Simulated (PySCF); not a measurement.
Species: C3H10Ge.
Structure used (GFN2-xTB), in Å, numbered top down from 1:
```xyz
14
C3H10Ge angstrom
C     -0.658    1.366   -0.385
C     -0.144    0.112    0.312
C     -1.084   -1.064    0.078
Ge     1.694   -0.329   -0.310
H     -1.654    1.627   -0.028
H     -0.715    1.207   -1.461
H      0.006    2.210   -0.199
H     -0.098    0.309    1.388
H     -0.725   -1.953    0.595
H     -1.150   -1.291   -0.985
H     -2.086   -0.836    0.441
H      2.244   -1.543    0.373
H      2.656    0.792   -0.065
H      1.713   -0.608   -1.781
```

The closed-shell SCF was solved with PySCF and density fitting under several settings on one GFN2-xTB geometry (grid level 2 and gas phase unless stated).

```csv
settings,basis functions,SCF cycles,E (Eh),HOMO (eV),LUMO (eV),dipole (D)
PBE0/pcSseg-1,142,11,-2196.6789,-8.04,1.06,0.81
PBE0/def2-SVPD,178,10,-2196.5747,-7.99,0.46,0.85
"BHandHLYP/aug-pcSseg-1, fitting basis def2-universal-jkfit",218,9,-2196.9907,-9.11,0.12,0.82
"PBE/pcseg-1, fitting basis def2-universal-jkfit",119,9,-2196.5769,-6.83,0.26,0.85
"BHandHLYP/cc-pVDZ, fitting basis def2-qzvpp-jkfit, start guess vsap",119,11,-2197.1945,-9.02,2.12,0.85
PBE0/6-311G**,158,11,-2196.9059,-7.98,0.92,0.88
PBE0/pcSseg-0,72,10,-2194.2559,-8.21,1.40,0.71
```

Estimate the rows for these settings: (1) BHandHLYP/pcSseg-0, IEF-PCM chloroform, grid level 1, damping 0.2 at the start, DIIS from the seventh cycle; (2) PBE/pcSseg-1, start guess atom, fitting basis def2-qzvpp-jkfit.

```tsv
settings	basis functions	SCF cycles	E (Eh)	HOMO (eV)	LUMO (eV)	dipole (D)
BHandHLYP/pcSseg-0, IEF-PCM chloroform, grid level 1, damping 0.2 at the start, DIIS from the seventh cycle	72	10	-2194.5415	-9.21	2.37	0.82
PBE/pcSseg-1, start guess atom, fitting basis def2-qzvpp-jkfit	142	10	-2196.6036	-6.83	0.24	0.83
```

Over all rows, what range does the HOMO–LUMO gap span?

From 7.07 eV (PBE/pcSseg-1, start guess atom, fitting basis def2-qzvpp-jkfit) to 11.58 eV (BHandHLYP/pcSseg-0, IEF-PCM chloroform, grid level 1, damping 0.2 at the start, DIIS from the seventh cycle). The functional of the narrowest has no exact exchange, that of the widest 50 % exact exchange.

Compare two rows with the functional BHandHLYP: BHandHLYP/cc-pVDZ, fitting basis def2-qzvpp-jkfit, start guess vsap and BHandHLYP/aug-pcSseg-1, fitting basis def2-universal-jkfit. Which energy is lower, and by how much?

BHandHLYP/cc-pVDZ, fitting basis def2-qzvpp-jkfit, start guess vsap (119 functions) lies 0.2038 Eh or 128 kcal/mol below BHandHLYP/aug-pcSseg-1, fitting basis def2-universal-jkfit (218 functions). The smaller set gives the lower energy; the two sets aren't nested, so the variational bound doesn't order them by size.

Cycle counts include a coarse-grid stage where the run had one. All basis functions are spherical, in the Pople sets too. The species at its GFN2-xTB geometry.

Run times: 9 timed runs behind this (inputs of 14 atoms) needed 3.9 to 23 s of wall time each (median 12 s), on one thread of Arm Neoverse V1 or Intel Xeon 6975P-C. For example: BHandHLYP/pcSseg-0 NMR shielding, 3.9 s; PBE0/pcSseg-1 NMR shielding, 12 s; PBE/pcseg-1 indirect spin-spin coupling, 12 s; PBE0/6-311G** NMR shielding, 14 s; TDDFT PBE0/def2-SVPD, 14 s; BHandHLYP/aug-pcSseg-1 NMR shielding, 23 s. The times give a sense of scale, and aren't a controlled comparison. The hosts were shared with other jobs.
